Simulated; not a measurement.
The numbers below are computed, except where a source is named.
Excited configurations of U2+: one electron is placed in a higher orbital outside [Rn] 5f3. The ground configuration is [Rn] 5f4. Code: a radial shooting solver on a logarithmic mesh with Libxc functionals. Model: Dirac Kohn-Sham, PBE, spin-unpolarised, spherical densities, finite nucleus; open shells fill j = l - 1/2 first; Fermi nuclear charge, rms radius 5.8571 fm. Excitation = E - E(ground); binding = E(ion) - E, where the ion is the core of charge +3; n* = 3/sqrt(2 binding) in atomic units, and the quantum defect is n - n*.

outer orbital  excitation (eV)  binding (eV)     n*  quantum defect  <r> (bohr)
6d3/2                    1.002        18.474  2.575           3.425       2.705
6f5/2                   11.763         7.713  3.984           2.016       6.021
7s1/2                    0.798        18.678  2.560           4.440       3.491
7p1/2                    4.721        14.755  2.881           4.119       4.076
7d3/2                   10.481         8.995  3.690           3.310       6.137
7f5/2                   14.336         5.140  4.881           2.119       10.27

The Delta-SCF ionisation energy is 19.476 eV (NIST Atomic Spectra Database: 19.8 eV, measured). Self-interaction in the functional shifts the binding energies and quantum defects, so they are the method's values and not measured ones. Spin polarisation and multiplet splitting are left out, so open shells lie too high by an amount that depends on their filling.

Beside tabulated values, note that spin-unpolarised runs miss the spin-polarisation part of the exchange energy of open shells.

Timing: 8 timed runs behind this needed 0.25 to 0.3 s of wall time each (median 0.28 s), on one thread of Arm Neoverse N1. The hosts were shared, so the times are rough.
